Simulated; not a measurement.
W II, 73 electrons, occupied as [Xe] 4f14 5d4 6s1 (the NIST ground configuration).

Method: scalar-relativistic Kohn-Sham, PBEsol, spin-polarised, spherical densities, finite nucleus; open shells are filled with parallel spins first (spin-orbit coupling, left out, can overturn this in heavy ions); Fermi nuclear charge, rms radius 5.3658 fm; computed with a radial shooting solver on a logarithmic mesh with Libxc functionals.

Energy parts (eV):
total: -439057.20
kinetic: 483561.48
electron-nucleus: -1085033.48
Hartree: 171064.74
exchange-correlation: -8649.95

Orbitals (lengths in bohr, moments of r in powers of bohr; r(90%) holds 90 % of the orbital's charge):
orbital,occ.,eigenvalue (eV),r(90%),<r^4>,<1/r>
1s up,1,-69451.50,0.0334,5.825e-07,87.02
1s down,1,-69451.49,0.0334,5.825e-07,87.02
2s up,1,-11994.24,0.120,0.00008762,20.35
2s down,1,-11994.07,0.120,0.00008762,20.35
2p up,3,-10494.47,0.113,0.00006876,18.45
2p down,3,-10494.33,0.113,0.00006876,18.45
3s up,1,-2767.623,0.295,0.003223,7.535
3s down,1,-2767.565,0.295,0.003223,7.535
3p up,3,-2323.291,0.301,0.003466,6.959
3p down,3,-2323.226,0.301,0.003465,6.959
3d up,5,-1811.189,0.283,0.002678,6.576
3d down,5,-1811.073,0.283,0.002678,6.576
4s up,1,-576.2995,0.646,0.07566,3.204
4s down,1,-576.1433,0.646,0.07564,3.203
4p up,3,-430.4750,0.695,0.1009,2.911
4p down,3,-430.3241,0.695,0.1008,2.911
4d up,5,-245.4651,0.767,0.1488,2.589
4d down,5,-245.2807,0.767,0.1482,2.590
5s up,1,-86.9610,1.54,2.456,1.248
5s down,1,-85.3481,1.53,2.372,1.259
5p up,3,-51.3980,1.84,4.952,1.046
5p down,3,-49.1942,1.81,4.709,1.060
4f up,7,-40.5372,1.01,0.5333,2.080
4f down,7,-40.1404,1.00,0.4983,2.089
6s up,1,-13.0681,4.19,132.6,0.4383
5d up,4,-12.7810,3.06,38.04,0.6666
5d down,0,-9.6260,3.07,40.14,0.6751
6p up,0,-7.2865,5.57,407.0,0.3334

The highest occupied level is 5d up at -12.781 eV. The electron density at the nucleus is 1.514e+06 e/bohr^3 (large components only). The density falls to 0.001 e/bohr^3 at r = 4.25 bohr.

The run behind this took 0.3 s (wall time) on one thread (processor not recorded).
